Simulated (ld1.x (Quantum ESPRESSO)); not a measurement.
# Transferability test, TM potential for U

U, norm-conserving Troullier–Martins (Kleinman–Bylander form), made with ld1.x (Quantum ESPRESSO) 7.5 (PW91, scalar-relativistic). Core [Rn], reference 5f3 6d1 7s0 7p0 (charge +2). Waves: 7s (bound, empty): rc 3.40 bohr; 7p (bound, empty): rc 3.80 bohr; 6d (bound): rc 2.20 bohr; 5f (bound): rc 1.65 bohr. Local part: all-electron potential smoothed inside 3.55 bohr (lloc = -1). Core correction: Bessel-smoothed model core inside 1.70 bohr.

Energies are relative to the spin-unpolarised reference configuration 5f3 6d1 7s0 7p0; without spin polarisation the order of configurations can differ from experiment.

```json
{"valence configuration": "5f3 6d1 7s2 7p0", "charge": "0", "ΔE all-electron (eV)": "-18.836", "error AE − PS (meV)": "-47"}
{"valence configuration": "5f3 6d0 7s0 7p0", "charge": "+3", "ΔE all-electron (eV)": "18.219", "error AE − PS (meV)": "-140"}
{"valence configuration": "5f4 6d0 7s1 7p0", "charge": "+1", "ΔE all-electron (eV)": "-12.692", "error AE − PS (meV)": "-550"}
{"valence configuration": "5f3 6d1 7s1 7p1", "charge": "0", "ΔE all-electron (eV)": "-15.625", "error AE − PS (meV)": "-9.0"}
{"valence configuration": "5f3 6d0 7s2 7p0", "charge": "+1", "ΔE all-electron (eV)": "-13.389", "error AE − PS (meV)": "-45"}
```

**Question.** What are ΔE and the potential's error for 5f3 6d1 7s1 7p0?

**Answer.** ΔE = -12.082 eV all-electron; the error (AE − PS) is -19 meV.

**Question.** What are ΔE and the potential's error for 5f3 6d0 7s2 7p1?

**Answer.** ΔE = -17.221 eV all-electron; the error (AE − PS) is -51 meV.

The calculation behind this took 5.6 s (wall time) on one thread (processor not recorded).
